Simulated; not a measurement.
Ionisation ladder of hassium, from Hs IV to Hs XV. Each ion is in the ground configuration listed by NIST, and IE = E(next ion) - E(this ion). All-electron calculation, Dirac Kohn-Sham, PBE, spin-unpolarised, spherical densities, finite nucleus; open shells fill j = l - 1/2 first; Fermi nuclear charge, rms radius 5.97 fm (estimated from 0.836 A^(1/3) + 0.57 fm). Program: a radial shooting solver on a logarithmic mesh with Libxc functionals.

Hs IV: configuration [Rn] 5f14 6d4 7s1; E (hartree) -42859.3321; IE, Delta-SCF (eV) 37.507; -e(HOMO) (eV) 32.992; HOMO 7s1/2; IE, NIST (eV) 37.7; kind semi-emp.; error (eV) -0.193
Hs V: configuration [Rn] 5f14 6d4; E (hartree) -42857.9538; IE, Delta-SCF (eV) 51.410; -e(HOMO) (eV) 45.133; HOMO 6d3/2; IE, NIST (eV) 51.2; kind semi-emp.; error (eV) +0.210
Hs VI: configuration [Rn] 5f14 6d3; E (hartree) -42856.0645; IE, Delta-SCF (eV) 64.408; -e(HOMO) (eV) 57.802; HOMO 6d3/2; IE, NIST (eV) 64.0; kind semi-emp.; error (eV) +0.408
Hs VII: configuration [Rn] 5f14 6d2; E (hartree) -42853.6975; IE, Delta-SCF (eV) 78.012; -e(HOMO) (eV) 71.115; HOMO 6d3/2; IE, NIST (eV) 78.1; kind semi-emp.; error (eV) -0.088
Hs VIII: configuration [Rn] 5f14 6d1; E (hartree) -42850.8306; IE, Delta-SCF (eV) 92.154; -e(HOMO) (eV) 84.998; HOMO 6d3/2; IE, NIST (eV) 91.7; kind semi-emp.; error (eV) +0.454
Hs IX: configuration [Rn] 5f14; E (hartree) -42847.4441; IE, Delta-SCF (eV) 156.94; -e(HOMO) (eV) 140.55; HOMO 6p3/2; IE, NIST (eV) 160; kind theory; error (eV) -3.0
Hs X: configuration [Rn] 5f13; E (hartree) -42841.6765; IE, Delta-SCF (eV) 181.46; -e(HOMO) (eV) 159.99; HOMO 6p3/2; IE, NIST (eV) 174; kind theory; error (eV) +7.6
Hs XI: configuration [Rn] 5f12; E (hartree) -42835.0080; IE, Delta-SCF (eV) 206.79; -e(HOMO) (eV) 180.02; HOMO 6p3/2; IE, NIST (eV) 206; kind theory; error (eV) +0.7
Hs XII: configuration [Rn] 5f11; E (hartree) -42827.4086; IE, Delta-SCF (eV) 232.89; -e(HOMO) (eV) 200.61; HOMO 6p3/2; IE, NIST (eV) 227; kind theory; error (eV) +5.9
Hs XIII: configuration [Rn] 5f10; E (hartree) -42818.8500; IE, Delta-SCF (eV) 259.73; -e(HOMO) (eV) 221.75; HOMO 6p3/2; IE, NIST (eV) 258; kind theory; error (eV) +1.7
Hs XIV: configuration [Rn] 5f9; E (hartree) -42809.3052; IE, Delta-SCF (eV) 287.27; -e(HOMO) (eV) 243.41; HOMO 6p3/2; IE, NIST (eV) 285; kind theory; error (eV) +2.3
Hs XV: configuration [Rn] 5f8; E (hartree) -42798.7484; IE, Delta-SCF (eV) 315.49; -e(HOMO) (eV) 265.57; HOMO 6p3/2; IE, NIST (eV) 314; kind theory; error (eV) +1.5

Reference values: NIST Atomic Spectra Database (exp. = measured, semi-emp. = semi-empirical, theory = theoretical value adopted there). The ionisation energy per charge of the ion left behind rises most, in proportion, at Hs IX ([Rn] 5f14), from 11.519 to 17.438 eV. Against the entries that are not theoretical the mean signed error is +0.2 % and the largest +0.6 %. Spin polarisation and multiplet splitting are left out, so open shells lie too high by an amount that depends on their filling.

Beside tabulated values, note that spin-unpolarised runs miss the spin-polarisation part of the exchange energy of open shells.

Timing: 13 timed runs behind this needed 0.24 to 5.4 s of wall time each (median 0.25 s), on one thread (processor not recorded).
